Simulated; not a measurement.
Input:
A basis named .json is the Basis Set Exchange file of that set.

Input:
```yaml
crystal:
  periodic: [false, false, false]
  atoms:
    - {symbol: Ta, position_ang: [0.01347492, 0.03043042, 0.01818850]}
    - {symbol: H, position_ang: [-0.66633437, -1.85650560, 0.29574732]}
    - {symbol: H, position_ang: [-0.99807670, 1.39822351, 0.40724257]}
    - {symbol: H, position_ang: [-0.72125467, -1.76799926, -0.50058149]}
    - {symbol: H, position_ang: [-0.32023902, -0.36896754, -1.63594590]}
    - {symbol: H, position_ang: [1.72223583, 0.37382831, 0.10577683]}
basis:
  gaussian:
    orbitals: def2-QZVPPD.json
hamiltonian:
  xc: hf
total_charge: 1
magnetization: {spin_polarized: true, initial_magnetization: 1}
```

Q: Predict the final energy.

A: -58.91877 Eh (HF/def2-QZVPPD). The basis has 249 functions.

The spin state was set by rule; other spins were not relaxed.
